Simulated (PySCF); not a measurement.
How methods differ on the ionisation energy of Md⁸⁶⁺

Md⁸⁶⁺ [Ne] 3s2 3p3 [3p1/2^2 3p3/2^1, M_J = 3/2] → Md⁸⁷⁺ [Ne] 3s2 3p2 [3p1/2^2, M_J = 0], as a difference of total energies. Calculation: PySCF 2.14, in an uncontracted even-tempered set (17 s from 38 bohr⁻², ratio 2.4; 15 p from 50 bohr⁻², ratio 2.4; 4 d from 160 bohr⁻², ratio 2.6; 4 f from 250 bohr⁻², ratio 2.6); the two-component X2C-1e Hamiltonian. Correlated levels: 1s2 frozen; the 50 highest virtual spinors dropped. "Screened" scales the spin-orbit matrix elements by Boettger's factors to mimic the two-electron term; Breit and QED terms are absent.

| method | ionisation energy (eV) |
| --- | --- |
| GHF (spin-free) | 13156.3 |
| GMP2 (spin-free) | 13157.2 |
| GHF (screened spin-orbit) | 12692.6 |
| GMP2 (screened spin-orbit) | 12693.5 |

Breit and QED terms and the two-electron picture change are absent.

The spin-free rows relax to the high-spin LS determinant and lack the spin-orbit shift.

The labels give the starting determinants; with spin-orbit coupling the two ends relaxed to ⟨J²⟩ = 3.75, ⟨L²⟩ = 2.75, ⟨S²⟩ = 1.55 and ⟨J²⟩ = 0.00, ⟨L²⟩ = 1.40, ⟨S²⟩ = 1.40.

For comparison: 12680 ± 240 eV (theoretical estimate listed by NIST; NIST Atomic Spectra Database, ionization energies).
